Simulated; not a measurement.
Reactions of `C=N[SiH2]O[SiH3]`.

Computed with an electronic-structure code on PBE0-D4/def2-TZVP structures; ΔE is electronic, products minus reactants. CCSD(T)/CBS adds triple-zeta CCSD(T) − MP2 to the extrapolated MP2 energy (def2 sets, frozen cores). This one scheme is used for every species, atoms too. No spin–orbit coupling; open shells (•) take unrestricted orbitals. Spin–orbit coupling would lower the free atoms: a little for C, O, Si. def2 core potentials past Kr. Bonds to Ge, Sn are less sure, by a few kJ/mol each and by 10 to 20 or more in all where they break to atoms, as the def2 sets lack core-valence functions. Scalar relativity is left out up to krypton. One conformer a species, not always the lowest.

**Question.** Order these by ΔE at CCSD(T)/CBS, lowest first. (An estimate is asked.)
A. `C=N[SiH2]O[SiH3]` + `COC(N)(F)F` → `CO[SiH2]O[SiH3]` + `C=NC(N)(F)F`
B. `C=N[SiH2]O[SiH3]` → C• + 7 H• + N• + O• + 2 Si•
C. `C=N[SiH2]O[SiH3]` + `O[SiH2][SiH2]S` → `C=N[SiH2][SiH2]O` + `[SiH3]O[SiH2]S`
D. `C=N[SiH2]O[SiH3]` + CH₃NH₂ → `C=N[SiH2]NC` + silanol
E. `C=N[SiH2]O[SiH3]` + `B1CN1` → `C=N[SiH2]N1BC1` + silanol
F. `C=N[SiH2]O[SiH3]` + `[BH2][SnH2][OH]` → `B[SiH2]N=C` + `[OH][SnH2][O][SiH3]`
G. `C=N[SiH2]O[SiH3]` → `[SiH3]N[SiH]1CO1`
H. `C=N[SiH2]O[SiH3]` + `C=[C](S)[GeH3]` → `[SiH3]O[SiH2]S` + `C=N[C](=C)[GeH3]`

**Answer.** A (-13.6 kcal/mol), H (-4.9 kcal/mol), C (+2.1 kcal/mol), E (+9.6 kcal/mol), D (+15.0 kcal/mol), F (+19.8 kcal/mol), G (+24.7 kcal/mol), B (+1036.8 kcal/mol).

Largest T1 diagnostic: 0.014, for `C=N[SiH2]N1BC1`.

Wall-clock times of runs on species here (6 to 13 atoms): PBE0-D4/def2-TZVP relaxation (18 runs), 4.4 s to 3.2 min each; PBE0-D4/def2-TZVP vibrational analysis (11 runs), 22 s to 3.3 min each. They ran on 2 to 4 threads of various AMD EPYC, Arm Neoverse and Intel Xeon processors (where recorded). Some hosts were shared with other jobs. The program was a development build.
